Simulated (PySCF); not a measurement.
Identify the unknown among the candidates.

All candidates are C5H9NO2Si.

* NMR, other nuclei: isotropic shieldings of nuclei other than C and H, by class: -35 (1 N), -120 (1 O), 118 (1 O), 413 (1 Si) ppm [GIAO PBE0/pcSseg-1]
* 13C NMR: chemical shifts (computed TMS as zero) by class: 174.9 (1 C), 123.0 (1 C), 66.6 (1 C), 22.1 (1 C), 10.5 (1 C) ppm [GIAO PBE0/pcSseg-1]
* Dipole: 4.85 D [PBE0/pcSseg-1]
* Rotational structure: rotational constants A, B, C: 2.466, 0.773, 0.620 GHz [GFN2-xTB]
* 1H NMR: chemical shifts (computed TMS as zero) by class: 4.59 (1 H), 4.22 (1 H), 4.07 (3 H), 2.44 (1 H), 2.12 (3 H) ppm [GIAO PBE0/pcSseg-1]

Electronic properties: PySCF, gas phase, density fitting. Levels stand in brackets. One conformer (not necessarily the lowest) at the GFN2-xTB geometry, without solvent, vibrations or thermal averaging. Each NMR value is the plain mean over a class of atoms that symmetry, rotation or inversion makes alike.

Question: Which candidate is it?
A. `[SiH3]CCOc1ncco1`
B. `CC(=O)OC[C@H]([SiH3])C#N`
C. `[SiH3]COCc1ncco1`

Answer: B. It is `CC(=O)OC[C@H]([SiH3])C#N`. Numbering: `[CH3:1][C:2](=[O:3])[O:4][CH2:5][C@H:6]([SiH3:7])[C:8]#[N:9]`. Its formula, C5H9NO2Si, gives 3 degrees of unsaturation: 0 rings and 3 π bonds in the structure found. 5 carbons fall into 5 classes; from least to most shielded: ester carbonyl carbon [C2] (174.9 ppm), nitrile carbon [C8] (123.0 ppm), sp3 carbon bound to oxygen [C5] (66.6 ppm), methyl carbon next to a carbonyl [C1] (22.1 ppm), sp3 carbon bound to silicon [C6] (10.5 ppm). Hydrogen classes from least to most shielded: 1 H on an sp3 carbon bound to oxygen, C5 (4.59 ppm), 1 H on an sp3 carbon bound to oxygen, C5 (4.22 ppm), 3 H on an SiH3 silicon, Si7 (4.07 ppm), 1 H on an sp3 carbon bound to silicon, C6 (2.44 ppm), 3 H on a methyl carbon next to a carbonyl, C1 (2.12 ppm). The other shieldings belong to: -35 ppm, nitrile nitrogen [N9]; -120 ppm, ester carbonyl oxygen [O3]; 118 ppm, ester single-bonded oxygen [O4]; 413 ppm, SiH3 silicon [Si7]. The optimised geometry has point group C1 and is an asymmetric top.

The others, at the same levels:
- `[SiH3]COCc1ncco1` fails: its computed 13C shifts are 165.4 (1 C), 144.2 (1 C), 135.8 (1 C), 70.6 (1 C), 57.6 (1 C) ppm, 1H shifts are 7.73 (1 H), 7.46 (1 H), 4.70 (2 H), 3.99 (2 H), 3.81 (3 H) ppm and rotational constant A is 3.263 GHz (against 2.466 GHz).
- `[SiH3]CCOc1ncco1` fails: its computed 13C shifts are 169.4 (1 C), 137.8 (1 C), 134.0 (1 C), 71.6 (1 C), 10.3 (1 C) ppm, 1H shifts are 7.31 (1 H), 7.07 (1 H), 4.59 (2 H), 3.84 (3 H), 1.74 (2 H) ppm and rotational constant A is 4.142 GHz (against 2.466 GHz).

Each candidate is one conformer, not necessarily the lowest. The conformers computed, where there is a choice (atom-mapped SMILES and torsion angles):
- `[CH3:1][C:2](=[O:3])[O:4][CH2:5][C@H:6]([SiH3:7])[C:8]#[N:9]`: C1–C2–O4–C5 -177°, C2–O4–C5–C6 173°, O4–C5–C6–Si7 -33°
- `[SiH3:1][CH2:2][O:3][CH2:4][c:5]1[n:6][cH:7][cH:8][o:9]1`: Si1–C2–O3–C4 175°, C2–O3–C4–C5 -72°, O3–C4–C5–N6 76°
- `[SiH3:1][CH2:2][CH2:3][O:4][c:5]1[n:6][cH:7][cH:8][o:9]1`: Si1–C2–C3–O4 -175°, C2–C3–O4–C5 -73°, C3–O4–C5–N6 -2°

Timing: 3 timed runs behind this (PBE0/pcSseg-1 NMR shielding; inputs of 18 atoms) took 20 to 98 s of wall time each, on one thread of AMD EPYC 9B45 or Intel Xeon at 2.5 GHz. The hosts were shared with other jobs, which can slow a run.
